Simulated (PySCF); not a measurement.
# Dipole moment and polarisability of `C#C[SiH2]CC(=C)C#N`

Species: C6H7NSi.
Cartesian coordinates in Å at the GFN2-xTB level; atoms count from 1:
```xyz
15
C6H7NSi angstrom
C     -2.6549   -1.2832    0.4166
C     -2.0073   -0.2707    0.4569
Si    -0.9880    1.2714    0.5106
C      0.4296    1.0065   -0.7584
C      1.2439   -0.1883   -0.3945
C      1.0997   -1.4005   -0.9303
C      2.2025    0.0183    0.6270
N      2.9776    0.2130    1.4496
H     -3.2253   -2.1672    0.3851
H     -0.4313    1.4480    1.8527
H     -1.7951    2.4152    0.0750
H      0.0102    0.8694   -1.7554
H      1.0616    1.8955   -0.7769
H      1.6970   -2.2372   -0.6105
H      0.3753   -1.5820   -1.7061
```

Level: B3LYP/def2-SVPD (PySCF), static field, nuclei fixed, core orbitals frozen in the response. The polarisability tensor in these axes (au):

```
x   104.58   7.69   6.91
y     7.69 104.97   9.90
z     6.91   9.90  85.22
```

**Question.** Diagonalise the tensor; give its mean and Δα, where Δα² is half the sum of the squared differences of the eigenvalues.

**Answer.** Principal values 80.55, 97.26 and 116.96 au; mean 98.26 au = 14.56 Å³ = 16.20 × 10⁻⁴⁰ C²·m²/J; Δα = 31.57 au (32 % of the mean).

**Question.** What is the dipole moment, and where does it point?

**Answer.** (-2.87, -0.65, -2.82) D, 4.08 D in size, pointing from the negative to the positive side. Measured along this direction, the outermost atoms are N8 at the negative end and H9 at the positive end.

**Question.** Molar refractivity from α?

**Answer.** Lorentz–Lorenz: R = (4π/3)N_A α = 2.5225 cm³/(mol·Å³) × 14.56 Å³ = 36.7 cm³/mol, in the limit of long wavelengths.

**Question.** Along which axes do the principal values lie, and how far do the nuclei extend along each?

**Answer.** Largest value along (0.63, 0.69, 0.35), where the nuclei span 5.92 Å; middle along (0.76, -0.64, -0.09), 5.71 Å; least along (-0.16, -0.33, 0.93), 3.51 Å. The response follows the extents in order.

**Question.** What would n − 1 = 2πNα be for an ideal gas of these molecules at 350 K and 1 atm, electronic part alone?

**Answer.** N = p/kT = 2.0968 × 10¹⁹ cm⁻³, so n − 1 = 2π × N × 14.56 × 10⁻²⁴ cm³ = 1918 × 10⁻⁶ at long wavelengths, for an ideal gas.

One conformer (not necessarily the lowest) at the GFN2-xTB geometry, without solvent, vibrations or thermal averaging.

Cost: the TDDFT B3LYP/def2-SVPD run behind this (15 atoms in its input) took 49 s of wall time on one thread of Arm Neoverse V2, with a peak memory of 0.86 GiB. The host was shared, so the time is rough.
